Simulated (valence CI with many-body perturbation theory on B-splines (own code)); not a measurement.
Results of a calculation; reference values are marked as such.
**Energy levels of No61+**

Method: valence CI with perturbative core correlation (CI+MBPT): five valence electrons over a frozen Dirac-Fock core [Kr], radial functions for each j: 7 s, 7 p, 8 d, 6 f, 4 g, 1 h, with the one-electron correlation potential Σ1, the two-electron term Σ2, the three-electron term Σ3, Breit, model QED; selected CI, second order for the rest (own B-spline code, finite nucleus).

No measured spectrum was set against this ion. As an estimate, large intervals hold to a few tenths of a per cent, small ones and those within an open d or f shell to about a per cent. The list stops below the first excitations out of the core. Only levels of the ground parity were solved; by the run's estimate the other parity begins above the list, which can be wrong where configurations are misplaced.

Levels 1 to 25 of 25, with energies above the lowest level, (4d3/2^4 4d5/2) J=5/2. "Leading %" is the weight of the configuration and term that name the level; weights of strongly mixed levels are sums over their largest components and can fall short. In the jj column 3d3/2^4 stands for four electrons in 3d with j = 3/2.

| No. | Configuration | Term | J | E (eV) | Leading % | g | Second component | Leading jj |
| --- | --- | --- | --- | --- | --- | --- | --- | --- |
| 1 | 4d⁵ | ²D | 5/2 | 0.00 | 28 | 1.223 | 22 % 4d⁵ ⁴P | 4d3/2^4 4d5/2 (99 %) |
| 2 | 4d⁵ | ⁶S | 5/2 | 89.30 | 29 | 1.316 | 25 % 4d⁵ ⁴P | 4d3/2^3 4d5/2^2 (99 %) |
| 3 | 4d⁵ | ⁴G | 7/2 | 96.14 | 29 | 1.169 | 26 % 4d⁵ ²F | 4d3/2^3 4d5/2^2 (100 %) |
| 4 | 4d⁵ | ⁴D | 3/2 | 97.31 | 37 | 1.108 | 25 % 4d⁵ ⁴P | 4d3/2^3 4d5/2^2 (99 %) |
| 5 | 4d⁵ | ²H | 11/2 | 97.50 | 47 | 1.088 | 27 % 4d⁵ ⁴G | 4d3/2^3 4d5/2^2 (100 %) |
| 6 | 4d⁵ | ²G | 9/2 | 100.71 | 38 | 1.126 | 23 % 4d⁵ ⁴F | 4d3/2^3 4d5/2^2 (99 %) |
| 7 | 4d⁵ | ²D | 5/2 | 103.16 | 42 | 1.118 | 22 % 4d⁵ ²F | 4d3/2^3 4d5/2^2 (99 %) |
| 8 | 4d⁵ | ²F | 7/2 | 105.50 | 40 | 1.053 | 38 % 4d⁵ ²G | 4d3/2^3 4d5/2^2 (99 %) |
| 9 | 4d⁵ | ²S | 1/2 | 106.18 | 37 | 1.693 | 31 % 4d⁵ ⁴P | 4d3/2^3 4d5/2^2 (98 %) |
| 10 | 4d⁵ | ²D | 3/2 | 117.28 | 67 | 0.811 | 15 % 4d⁵ ⁴F | 4d3/2^3 4d5/2^2 (98 %) |
| 11 | 4d⁵ | ⁶S | 5/2 | 184.54 | 40 | 1.345 | 25 % 4d⁵ ⁴G | 4d3/2^2 4d5/2^3 (98 %) |
| 12 | 4d⁵ | ⁴D | 7/2 | 190.29 | 52 | 1.208 | 43 % 4d⁵ ⁴G | 4d3/2^2 4d5/2^3 (100 %) |
| 13 | 4d⁵ | ⁴G | 11/2 | 191.02 | 51 | 1.094 | 48 % 4d⁵ ²I | 4d3/2^2 4d5/2^3 (100 %) |
| 14 | 4d⁵ | ⁴G | 9/2 | 191.97 | 66 | 1.142 | 34 % 4d⁵ ²G | 4d3/2^2 4d5/2^3 (99 %) |
| 15 | 4d⁵ | ²I | 13/2 | 194.60 | 100 | 1.067 |  | 4d3/2^2 4d5/2^3 (100 %) |
| 16 | 4d⁵ | ⁴D | 1/2 | 194.66 | 79 | 0.403 | 19 % 4d⁵ ²S | 4d3/2^2 4d5/2^3 (99 %) |
| 17 | 4d⁵ | ⁴P | 3/2 | 195.84 | 54 | 1.155 | 36 % 4d⁵ ⁴F | 4d3/2^2 4d5/2^3 (99 %) |
| 18 | 4d⁵ | ²F | 5/2 | 196.27 | 42 | 1.019 | 34 % 4d⁵ ⁴D | 4d3/2^2 4d5/2^3 (99 %) |
| 19 | 4d⁵ | ²H | 9/2 | 199.95 | 52 | 1.101 | 47 % 4d⁵ ⁴F | 4d3/2^2 4d5/2^3 (100 %) |
| 20 | 4d⁵ | ²G | 7/2 | 201.25 | 61 | 0.982 | 36 % 4d⁵ ²F | 4d3/2^2 4d5/2^3 (100 %) |
| 21 | 4d⁵ | ²D | 3/2 | 202.13 | 81 | 0.866 | 19 % 4d⁵ ⁴D | 4d3/2^2 4d5/2^3 (98 %) |
| 22 | 4d⁵ | ⁴F | 5/2 | 202.20 | 66 | 1.052 | 26 % 4d⁵ ²D | 4d3/2^2 4d5/2^3 (99 %) |
| 23 | 4d⁵ | ⁴P | 1/2 | 206.13 | 51 | 1.733 | 45 % 4d⁵ ²P | 4d3/2^2 4d5/2^3 (97 %) |
| 24 | 4d⁵ | ²G | 7/2 | 206.63 | 49 | 1.026 | 31 % 4d⁵ ²F | 4d3/2^2 4d5/2^3 (99 %) |
| 25 | 4d⁵ | ²G | 9/2 | 211.86 | 82 | 1.102 | 9 % 4d⁵ ²H | 4d3/2^2 4d5/2^3 (99 %) |

The ionisation energy to 4d⁴ ³P0 of the next ion comes out as 4046.8 eV (NIST: 4045 ± 12 eV (theoretical)). All 25 levels together are meant to be complete up to 218.41 eV.

Timing: the run behind this took 3 min on one thread of Arm Neoverse V2. The host was shared with other jobs, which can slow a run.
